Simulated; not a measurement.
Reactions of C$_{3}$H$_{7}$N (`CC=NC`).

Program: an electronic-structure code. Geometries: PBE0-D4/def2-TZVP. ΔE: electronic, gas phase. CBS: MP2 limit from def2 TZ/QZ plus the TZ coupled-cluster correction, frozen cores. This one scheme is used for every species. Double bonds are as drawn, so ΔE can hold a change between cis and trans. DFT in def2-TZVPP. For Ga, Se outer-core shells are correlated without core-valence functions, which leaves a few kJ/mol of doubt a bond. Scalar relativity is left out up to krypton. One conformer a species, not always the lowest.

```csv
reaction,ωB97X-V (kcal/mol),MP2/CBS(def2) (kcal/mol),CCSD(T)/CBS(def2) (kcal/mol)
`C/C=N/C` + `SS` → `CSS` + `CC=N`,-3.8,-4.9,-4.3
`C/C=N/C` + `[OH][Zn][SH]` → `C[S][Zn][OH]` + `C=NC`,12.2,11.9,11.9
`C/C=N/C` + `[OH][GaH][OH]` → `C[O][GaH][OH]` + `CC=N`,10.6,12.9,11.4
`C/C=N/C` + H₂O → `C/N=C/O` + CH₄,-5.3,-1.7,-2.0
`C/C=N/C` + H₂Se → `C/N=C/[SeH]` + CH₄,1.0,-0.9,0.5
`C/C=N/C` + `C[SiH2]O` → `CO[SiH2]C` + `C=NC`,17.9,20.6,19.0
```

Largest T1 diagnostic: 0.016, for `[OH][Zn][SH]`.

Wall-clock times of runs on species here: PBE0-D4/def2-TZVP vibrational analysis (14 runs), 0.8 s to 2.5 min each. They ran on 2 to 4 threads of various AMD EPYC, Arm Neoverse and Intel Xeon processors (where recorded), plus one NVIDIA H100 GPU for one of the runs. Some shared hosts and GPUs; development build.
